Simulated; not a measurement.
Input:

Input:
```yaml
crystal:
  periodic: [false, false, false]
  atoms:
    - {symbol: Cs, position_ang: [-0.00000000, -0.00000000, -1.53295589]}
    - {symbol: Ag, position_ang: [0.00000000, 0.00000000, 1.79388456]}
basis:
  gaussian:
    orbitals: def2-TZVPD
hamiltonian:
  xc: {name: HSE06}
output: {forces: true}
```

Task: What final total energy does it print?

Result: -167.15833 Eh (HSE06/def2-TZVPD). The basis has 72 functions.
